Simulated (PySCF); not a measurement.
Geometry:
```csv
atom,x (Å),y (Å),z (Å)
Cu1,0.013,-0.003,0.061
C2,0.010,-0.010,1.885
N3,0.002,-0.010,3.050
C4,-0.009,-0.011,4.456
H5,0.465,-0.928,4.833
H6,-1.045,0.034,4.822
H7,0.543,0.862,4.834
N8,0.015,0.001,-1.786
Si9,0.019,1.530,-2.573
Si10,-0.019,-1.524,-2.580
H11,1.215,1.751,-3.461
H12,0.035,2.634,-1.552
H13,-1.187,1.767,-3.441
H14,-1.226,-1.722,-3.457
H15,-0.042,-2.632,-1.564
H16,1.175,-1.774,-3.460
```

Geometry: PBE0-D3(BJ)/def2-SVP; GIAO shifts from PySCF, gas phase, non-relativistic, averaged over equivalent atoms.

At PBE/pcSseg-1 (pcSseg-2 on Cu) (234 basis functions, 3.5 min wall time on 1 thread of an AMD EPYC, shared host):
```
                  atoms  δ (ppm)
                     C2    139.2
                     C4     26.2
                     N3    162.5
                     N8     15.1
H11/H12/H13/H14/H15/H16     5.10
               H5/H6/H7     3.31
               Si9/Si10    -64.2
```

Chemical shifts δ = σref − σ; ¹³C (σ = 180.03 ppm), ¹H (σ = 31.20 ppm), ²⁹Si (σ = 334.61 ppm) vs TMS; NH3 for ¹⁵N (σ = 265.06 ppm), all at this level.

Question: What do these become at PBE0/pcSseg-1 (pcSseg-2 on Cu)?

Answer: 
```tsv
atoms	δ at PBE0/pcSseg-1 (pcSseg-2 on Cu)	change
C2	148.4	+9.2
C4	26.4	+0.2
N3	168.1	+5.6
N8	-2.9	-18.0
H11/H12/H13/H14/H15/H16	4.89	-0.21
H5/H6/H7	3.33	+0.02
Si9/Si10	-60.1	+4.1
```

δ = σ(ref) − σ, references computed at the same level: ¹³C (σ = 184.41 ppm) and ¹H (σ = 31.27 ppm) and ²⁹Si (σ = 351.99 ppm) against TMS; ¹⁵N (σ = 265.67 ppm) vs NH3.

The largest change is at N8 (nitrogen bonded to Cu, 2 Si). Cost: 234 basis functions, 2.5 min wall time on 1 thread of an AMD EPYC, shared host.

Experimental scales use liquid or dissolved standards, which lie at an offset from isolated NH3 (liquid NH3: subtract about 20 ppm). Unscaled 15N shifts of sp2 nitrogen come out 20 to 40 ppm too high even then.
